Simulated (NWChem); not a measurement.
Species: InPH6O2; SMILES of its parts P.[InH]([OH])[OH]

```xyz
10

In     0.0930    -0.5947    -0.2970
H      0.2701    -0.9373    -1.9651
O      1.5847     0.1662     0.8431
H      1.4726    -0.1033     1.7623
O     -1.2886    -1.3558     0.9532
H     -1.9328    -1.9114     0.5019
P     -0.3859     2.2018    -0.0438
H      0.8165     2.9018    -0.3115
H     -0.4691     2.4778     1.3433
H     -1.2974     3.2022    -0.4918
```
Atoms are numbered in this order, from 1.

All runs: NWChem. Geometry: optimised at PBE0/def2-SVP. Not confirmed as a minimum by frequencies. def2 effective core potentials on In; no spin-orbit coupling.

Question: Taking PBE/def2-TZVPP as the yardstick, which of these has the fewest basis functions while keeping “highest occupied level (eV)” within 0.05 eV of it: PBE/def2-SVPD; PBE/def2-TZVPD; PBE/def2-SVP; PBE/def2-TZVP?

Answer: PBE/def2-TZVP (a larger set in the list lies outside the tolerance).
```json
[
 {"level": "PBE/def2-SVP", "basis functions": "102", "highest occupied level (eV)": "-5.68"},
 {"level": "PBE/def2-SVPD", "basis functions": "150", "highest occupied level (eV)": "-6.22"},
 {"level": "PBE/def2-TZVP", "basis functions": "185", "highest occupied level (eV)": "-6.10"},
 {"level": "PBE/def2-TZVPD", "basis functions": "233", "highest occupied level (eV)": "-6.22"},
 {"level": "PBE/def2-TZVPP", "basis functions": "238", "highest occupied level (eV)": "-6.12"}
]
```

The yardstick is one finite set, not the basis-set limit.
